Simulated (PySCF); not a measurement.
Cl2H3InO2, neutral, multiplicity 1. Atoms are numbered in the order given.

```xyz
8

In    -0.0344    -0.0206    -0.1545
Cl     1.5693     1.6337     0.3329
Cl     0.4297    -2.2954     0.2144
O     -1.5670     0.5110    -1.3860
H     -1.7963    -0.1291    -2.0730
O     -1.7617     0.7289     1.1893
H     -2.2558     0.8615     0.3423
H     -1.6175     1.6076     1.5738
```
Charge 0, spin multiplicity 1.

The structure is a stationary point at B3LYP-D3(BJ)/def2-SVP. The structure was generated by enumeration; whether it is a known compound was not checked. The def2 effective core potentials stand for the cores of In; spin–orbit coupling is left out. The values are those of a single conformer.

Computed with C-PCM-M06-2X/def2-SVP (PySCF).

The values are the electrostatic part of the solvation free energy, E(continuum) − E(gas) at the gas-phase geometry, in a cavity of scaled van der Waals radii (PySCF's table); cavitation and dispersion terms are not included. A continuum can't describe solvent molecules that bind to the metal. In vacuum the orbital gap is 9.08 eV. The dipole moment in vacuum is 3.11 D.

### Question
Estimate the values in water (ε = 78.36), dichloromethane (ε = 8.93), dimethylsulfoxide (ε = 46.83). (The exact figures need the calculation; the answer reports its results.)

### Answer

```csv
solvent,ε,ΔG(elec) (kcal/mol),dipole (D),gap (eV)
water,78.36,-13.3,3.78,9.34
dichloromethane,8.93,-11.8,3.70,9.34
dimethylsulfoxide,46.83,-13.2,3.77,9.34
```
